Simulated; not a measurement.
Reaction (redistribution): `C[S][Mg][OH]` + `C[S][Ge][NH2]` → `C[S][Mg][S]C` + `[NH2][Ge][OH]`

Computed with an electronic-structure code on PBE0-D4/def2-TZVP structures; ΔE is electronic, products minus reactants. CCSD(T)/CBS is the MP2 limit (def2-TZVPP, def2-QZVPP) plus CCSD(T) − MP2 in def2-TZVPP, frozen cores. DFT in def2-TZVPP. B3LYP here is the variant with VWN-RPA as its local correlation; programs differ in this. For Ge, Mg outer-core shells are correlated without core-valence functions, which leaves a few kJ/mol of doubt a bond. Scalar relativity is left out up to krypton. Each species was taken in one conformer, which may not be the lowest.

Q: Is it downhill or uphill in electronic energy at CCSD(T)/CBS, and by how much? (An estimate is asked.)

A: the program gave: Uphill: ΔE = +24.9 kJ/mol.

Q: What do these levels give: r2SCAN-D4, ωB97M-V, PBE, B3LYP, HF/def2-TZVPP, MP2/def2-QZVPP? (Best estimate.)

A: the program gave: r2SCAN-D4 24.7, ωB97M-V 18.8, PBE 20.2, B3LYP 19.7, HF/def2-TZVPP 9.3, MP2/def2-QZVPP 28.9 kJ/mol.

Largest T1 diagnostic among the species: 0.014.

In def2-TZVPP, CCSD(T) changes the Hartree–Fock value by +10.5 kJ/mol (the triples alone add +0.9 kJ/mol) and MP2 changes it by +16.3 kJ/mol. The D4 term adds +4.8 kJ/mol with B3LYP and +2.4 kJ/mol with PBE0; it sums over pairs of atoms, weighted by their polarisabilities, and B3LYP, whose exchange is more repulsive, gets the larger term.

Wall times of runs on species here (6 to 11 atoms): PBE0-D4/def2-TZVPP single point (4 runs), 1.1 to 4.2 s each; PBE0-D4/def2-TZVP vibrational analysis (3 runs), 29 to 98 s each. They ran on 2 to 4 threads of various AMD EPYC, Arm Neoverse and Intel Xeon processors (where recorded). Some hosts were shared with other jobs. The program was a development build.
